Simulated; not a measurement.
Results at the PBE0-D4/def2-TZVP geometry: HOMO energy (PBE/def2-TZVPP) -5.96 eV; HOMO energy (B3LYP/def2-TZVPP) -6.99 eV; size of the dipole moment (PBE/def2-TZVPP) 0.34 D.

Each molecule was computed in one conformer, which needn't be the lowest.

Q: Which molecule gave them?
A. `C/C=C(\F)CF`
B. `FC(F)C(F)C(F)(F)F`
C. `F/C(=C/C(F)F)C(F)F`
D. `CC(F)=C(F)F`

A: A. The others give `CC(F)=C(F)F`: -5.74, -6.94, 1.73; `FC(F)C(F)C(F)(F)F`: -8.37, -10.00, 1.99; `F/C(=C/C(F)F)C(F)F`: -7.35, -8.49, 1.72.

B3LYP here is the variant with VWN-RPA as its local correlation; programs differ in this.

Wall-clock times of runs on species here: PBE0-D4/def2-TZVP vibrational analysis (4 runs), 1.9 to 4.8 min each. They ran on 2 to 4 threads of AMD EPYC 7R13 or Arm Neoverse V1 (where recorded), plus one NVIDIA H100 GPU for 2 of the runs. Some shared hosts and GPUs; development build.
